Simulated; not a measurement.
Results of a calculation; reference values are marked as such.
Species: Mg IV. Configuration: [He] 2s2 2p5.

Level of theory: scalar-relativistic Kohn-Sham, revPBE, spin-polarised, spherical densities, point nucleus; open shells are filled with parallel spins first (a radial shooting solver on a logarithmic mesh with Libxc functionals).

Energy parts (hartree):
| part | energy |
|---|---|
| total | -196.56536 |
| kinetic | 196.86448 |
| electron-nucleus | -455.13947 |
| Hartree | 76.82709 |
| exchange-correlation | -15.11746 |

Orbitals (lengths in bohr, moments of r in powers of bohr):
| orbital | occ. | eigenvalue (hartree) | <r^4> |
|---|---|---|---|
| 1s up | 1 | -48.43684 | 0.001371 |
| 1s down | 1 | -48.39267 | 0.001365 |
| 2s up | 1 | -4.78955 | 0.5253 |
| 2s down | 1 | -4.69313 | 0.5416 |
| 2p up | 3 | -3.58221 | 0.5776 |
| 2p down | 2 | -3.47750 | 0.6104 |

The highest occupied level is 2p down at -94.628 eV. Summed over all electrons, <r^2> = 3.710 bohr^2, which gives a Langevin (diamagnetic) susceptibility term of -2.94 x 10^-6 cm^3/mol. Spin moment in Bohr magnetons: 1. The density falls to 0.001 e/bohr^3 at r = 2.04 bohr.

The run behind this needed 0.07 s (wall time) on one thread (processor not recorded).
